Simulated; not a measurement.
Q: The mean radii <r> (bohr) of the occupied orbitals of an atom or ion are listed with their occupations. Calculated with a radial shooting solver on a logarithmic mesh with Libxc functionals: scalar-relativistic Kohn-Sham, PBE, spin-unpolarised, spherical densities, point nucleus.

| orbital | occ. | <r> |
|---|---|---|
| 1s | 2 | 0.01503 |
| 2s | 2 | 0.06322 |
| 2p | 6 | 0.05800 |
| 3s | 2 | 0.1624 |
| 3p | 6 | 0.1650 |
| 3d | 10 | 0.1496 |
| 4s | 2 | 0.3395 |
| 4p | 6 | 0.3569 |
| 4d | 10 | 0.3604 |
| 4f | 3 | 0.3392 |

Name the element and its charge.

A: Z = 86, radon, charge +37: Rn37+ in [Kr] 4d10 4f3. The 1s radius gives Z: for a bare nucleus <r> = (2 gamma + 1)/(2Z) with gamma = sqrt(1 - (Z/c)^2), 0.01487 bohr for Z = 86, and screening makes it slightly larger (0.01503 here). The occupations add up to 49, and the charge is Z minus that.

Time and hardware: the calculation behind this took 0.17 s of wall time on one thread (processor not recorded).
